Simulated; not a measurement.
Reactions of `[GaH2][SnH3]`.

Calculated with an electronic-structure code (gas phase, PBE0-D4/def2-TZVP geometries, no zero-point term in ΔE). CBS: MP2 limit from def2 TZ/QZ plus the TZ coupled-cluster correction, frozen cores. This one scheme is used for every species. Functionals use def2-TZVPP. B3LYP here is the variant with VWN-RPA as its local correlation; programs differ in this. Elements past krypton have def2 core potentials. For Ga, Se, Sn outer-core shells are correlated without core-valence functions, which leaves a few kJ/mol of doubt a bond. Scalar relativity is left out up to krypton. One conformer a species, not always the lowest.

```
                                                         reaction  PBE0-D4 (eV)  r2SCAN-D4 (eV)  B3LYP-D4 (eV)
`[GaH2][SnH3]` + `O[SiH](S)Cl` → `S[SiH](Cl)[O][GaH2]` + `[SnH4]`         -0.32           -0.41          -0.43
                 `[GaH2][SnH3]` + CH₃SH → `C[S][GaH2]` + `[SnH4]`         -0.47           -0.53          -0.47
                 `[GaH2][SnH3]` + CH₃OH → `C[O][GaH2]` + `[SnH4]`         -0.06           -0.19          -0.16
  `[GaH2][SnH3]` + `OCC(F)(F)F` → `FC(F)(F)C[O][GaH2]` + `[SnH4]`         -0.12           -0.25          -0.23
  `[GaH2][SnH3]` + `N[SiH](O)F` → `N[SiH](F)[O][SnH3]` + `[GaH3]`          0.30            0.19           0.19
                        `[GaH2][SnH3]` + H₂ → `[SnH4]` + `[GaH3]`          0.40            0.40           0.39
                  `[GaH2][SnH3]` + CH₄ → `[CH3][SnH3]` + `[GaH3]`          0.89            0.87           0.88
                 `[GaH2][SnH3]` + H₂Se → `[GaH2][SeH]` + `[SnH4]`         -0.66           -0.71          -0.65
    `[GaH2][SnH3]` + `OC(F)(F)F` → `FC(F)(F)[O][SnH3]` + `[GaH3]`          0.28            0.16           0.14
               `[GaH2][SnH3]` + CH₃NH₂ → `C[NH][SnH3]` + `[GaH3]`          0.81            0.75           0.74
```

Problem. Give the CCSD(T)/CBS values in the same order. (Best estimate.)

Solution. The calculation gave: -0.39, -0.46, -0.11, -0.19, 0.18, 0.45, 0.84, -0.64, 0.17, 0.72 eV.

Largest T1 diagnostic: 0.015, for `C[O][GaH2]`.

Wall times of runs on species here (2 to 11 atoms): PBE0-D4/def2-TZVPP single point (22 runs), 0.05 to 6 s each on 2 to 4 threads; r2SCAN-D4/def2-TZVPP single point (22 runs), 0.2 to 8 s each on 2 to 4 threads; CCSD(T)/def2-TZVPP single point (22 runs), 0.1 s to 6.6 min each on 2 to 4 threads, plus one NVIDIA H100 GPU for 4 of the runs; PBE0-D4/def2-TZVP vibrational analysis (20 runs), 0.15 s to 4.6 min each on 2 to 4 threads. They ran on various AMD EPYC, Arm Neoverse and Intel Xeon processors (where recorded). Some hosts and some GPUs were shared, and the program was a development build.
